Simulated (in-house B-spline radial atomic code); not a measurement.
# The radium ion Ra²⁺: [Xe] 4f14 5d9 5f1 6s2 6p6 (an excited or competing configuration)

All numbers are computed (Dirac-Hartree-Fock, average of configuration; Fermi nucleus of rms radius 5.7211 fm) with an all-electron radial atomic-structure program (B-spline basis), not measured.

Effective charges: Z_r = [3n² - l(l+1)]/(2<r>) from the radius, Z_e = n√(-2ε) from the energy, and Slater's rules. Values are occupation-weighted means over j. An effective charge above Z reflects the relativistic contraction of the inner shells.

| shell | electrons | ε (eV) | <r> (bohr) | Z_r | Z_e | Slater |
| --- | --- | --- | --- | --- | --- | --- |
| 1s | 2 | -104670 | 0.01457 | 102.98 | 87.71 | 87.70 |
| 2s | 2 | -19412 | 0.06043 | 99.28 | 75.55 | 83.85 |
| 2p | 6 | -16610 | 0.05571 | 89.75 | 69.88 | 83.85 |
| 3s | 2 | -4909.1 | 0.157 | 85.98 | 56.98 | 76.75 |
| 3p | 6 | -4097.8 | 0.1596 | 78.31 | 52.06 | 76.75 |
| 3d | 10 | -3233.4 | 0.1464 | 71.73 | 46.25 | 66.85 |
| 4s | 2 | -1262.4 | 0.3434 | 69.88 | 38.53 | 60.25 |
| 4p | 6 | -989.01 | 0.3657 | 62.89 | 34.10 | 60.25 |
| 4d | 10 | -663.06 | 0.3834 | 54.77 | 27.92 | 48.85 |
| 4f | 14 | -323.42 | 0.3869 | 46.52 | 19.50 | 37.45 |
| 5s | 2 | -289.87 | 0.7349 | 51.03 | 23.08 | 30.35 |
| 5p | 6 | -203.7 | 0.8204 | 44.49 | 19.35 | 30.35 |
| 5d | 9 | -98.352 | 0.9866 | 34.97 | 13.44 | 17.20 |
| 6s | 2 | -58.313 | 1.677 | 32.21 | 12.42 | 10.25 |
| 6p | 6 | -35.586 | 2.011 | 26.35 | 9.70 | 10.25 |
| 5f | 1 | -13.229 | 2.066 | 15.25 | 4.93 | 11.00 |

The least bound orbital is 5f7/2 at -13.13 eV, and it is also the most diffuse (<r> = 2.091 bohr). The part-filled 5d shell lies below the filled 6p shell in orbital energy.

Spin-orbit splittings of the orbital energies (j = l + 1/2 above j = l - 1/2 when positive): 2p 3079 eV, 3p 708.9 eV, 3d 145.8 eV, 4p 182.8 eV, 4d 34.25 eV, 4f 8.425 eV, 5p 40.45 eV, 5d 5.954 eV, 6p 6.825 eV, 5f 0.2344 eV.

For the 1s electron the small component carries 11.5 % of the norm, the zero-frequency Breit interaction raises the level by 437.6 eV, self-energy by 293 eV, and vacuum polarisation lowers it by 68.55 eV.

The calculation behind this needed 1.8 s on one thread (processor not recorded).
